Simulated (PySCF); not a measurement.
Polarisability of `C[S@+](CF)CCF`

C₄H₉F₂S (charge +1).
Numbering: `[CH3:1][S@+:2]([CH2:3][F:4])[CH2:5][CH2:6][F:7]` (hydrogens: H8, H9, H10 on C1; H11, H12 on C3; H13, H14 on C5; H15, H16 on C6)

Cartesian coordinates in Å at the GFN2-xTB level; atoms count from 1:
```
atom  x, y, z in Å
C1     0.7360   -1.1464   -1.1178
S2     0.3069    0.5640   -0.7311
C3     1.8562    1.0565    0.1606
F4     2.0662    0.1870    1.1636
C5    -0.7852    0.3449    0.7347
C6    -2.2073    0.0216    0.3020
F7    -2.2151   -1.1623   -0.3819
H8    -0.1762   -1.6734   -1.3869
H9     1.2081   -1.6242   -0.2631
H10    1.4075   -1.1378   -1.9725
H11    1.7284    2.0616    0.5719
H12    2.6946    1.0073   -0.5402
H13   -0.3742   -0.4554    1.3516
H14   -0.7789    1.2851    1.2841
H15   -2.6236    0.7827   -0.3651
H16   -2.8510   -0.1023    1.1788
```

Level: PBE0/def2-SVPD (PySCF), static field, nuclei fixed, core orbitals frozen in the response. The polarisability tensor in these axes (au):

```
x   75.19  3.04 -3.17
y    3.04 62.84  5.17
z   -3.17  5.17 60.97
```

Task: What are the eigenvalues, a third of the trace, and Δα (Δα² = ½Σ(αi − αj)² over the three pairs)?

Result: Principal values 55.66, 67.15 and 76.19 au; mean 66.33 au = 9.83 Å³ = 10.94 × 10⁻⁴⁰ C²·m²/J; Δα = 17.82 au (27 % of the mean).

Task: Rayleigh depolarisation ratio (linearly polarised light, static tensor)?

Result: ρ = 3Δα²/(45ᾱ² + 4Δα²) = 952.2/(198008 + 1269.6) = 0.00478.

Task: Give the eigenvalues of the traceless quadrupole moment Θ = ½Σq(3rr − r²1), origin at the centre of nuclear charge.

Result: -12.12, -0.78, 12.90 D·Å. The values depend on the origin, since the species is charged. The electronic extent ⟨r²⟩ about the same centre is 1024 bohr², a root-mean-square distance of 2.08 Å for the 66 electrons.

Task: In TDDFT the mean static polarisability is Σ f/ω² over all singlet excitations (ω in hartree). How much of it do the 6 lowest give? Their energies (eV) and oscillator strengths: 7.66, 0.0218; 7.83, 0.0127; 8.05, 0.0260; 8.13, 0.0080; 8.24, 0.0656; 8.57, 0.0287.

Result: They add up to 1.82 au, 2.7 % of the 66.33 au; the largest single term is 0.71 au, from the state at 8.24 eV. Terms in order: 0.28, 0.15, 0.30, 0.09, 0.71, 0.29 au. Higher excitations give the rest. The strengths listed sum to 0.163.

Task: Along which axes do the principal values lie, and how far do the nuclei extend along each?

Result: Largest value along (0.98, 0.17, -0.15), where the nuclei span 5.84 Å; middle along (-0.03, 0.76, 0.65), 4.07 Å; least along (0.22, -0.63, 0.75), 2.55 Å. The response follows the extents in order.

Isolated species at its GFN2-xTB geometry (one conformer only).

These values come from a run that also computed excited states. Cost: about 29 s of CPU time on one thread; the machine was shared, so the figure is rough.
